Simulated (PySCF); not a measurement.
- GFN2-xTB geometry
- shieldings: GIAO PBE0/pcSseg-1
- program: PySCF 2.14
- in vacuum, fast rotation and ring inversion assumed for equivalent nuclei, single conformer, non-relativistic

Scale: 1H and 13C vs TMS (reference shieldings calculated alike). Shifts are as computed. Against solution values, carbons near 30 ppm lie about +3 ppm off and those near 130 ppm about +5 ppm; carbons on Cl a further +6 ppm. Of 1211 compounds with measured shifts, 218 miss one by over three times the rms of a fit or turn the order of signals round; such compounds aren't used in these exercises. Carbons bonded to Cl come out too deshielded.

(1) Order these molecules by the shift of their most shielded carbon-bound hydrogen, lowest δ first.
A. N#Cc1cpc(Cl)cp1
B. C=CCN([SiH3])C1=CC1
C. O=C(F)CCF
D. CO/C(F)=C\F

(2) Order these molecules by the shift of their most deshielded carbon-bound hydrogen, lowest δ first.
A. CO/C(F)=C\F
B. C=CCN([SiH3])C1=CC1
C. N#Cc1cpc(Cl)cp1
D. O=C(F)CCF

(3) How many 13C and 1H signals does each give (equivalence by symmetry and fast rotation, but not about amide C–N or C=N bonds)? `O=C(F)CCF`, `N#Cc1cpc(Cl)cp1`, `CO/C(F)=C\F`, `C=CCN([SiH3])C1=CC1`

Results:

(1) B (1.46 ppm, hydrogen on a three-membered-ring carbon), C (3.07 ppm, hydrogen on an sp3 CH2 α to a carbonyl), D (3.97 ppm, hydrogen on a methyl carbon bonded to O), A (9.75 ppm, hydrogen on an aromatic CH).

(2) D (5.00 ppm, hydrogen on an sp3 CH2 bonded to F), B (6.14 ppm, hydrogen on an alkene CH), A (6.89 ppm, hydrogen on a β carbon of an enol-ether or enamine type C=C), C (9.95 ppm, hydrogen on an aromatic CH).

(3) O=C(F)CCF: 3 C, 2 H; N#Cc1cpc(Cl)cp1: 5 C, 2 H; CO/C(F)=C\F: 3 C, 2 H; C=CCN([SiH3])C1=CC1: 6 C, 7 H.

Timing: 4 timed runs behind this (PBE0/pcSseg-1 NMR shielding; inputs of 10 to 19 atoms) took 6.9 to 72 s of wall time each, on one thread of Arm Neoverse V1 or Arm Neoverse V2 (where recorded). Some hosts were shared with other jobs.
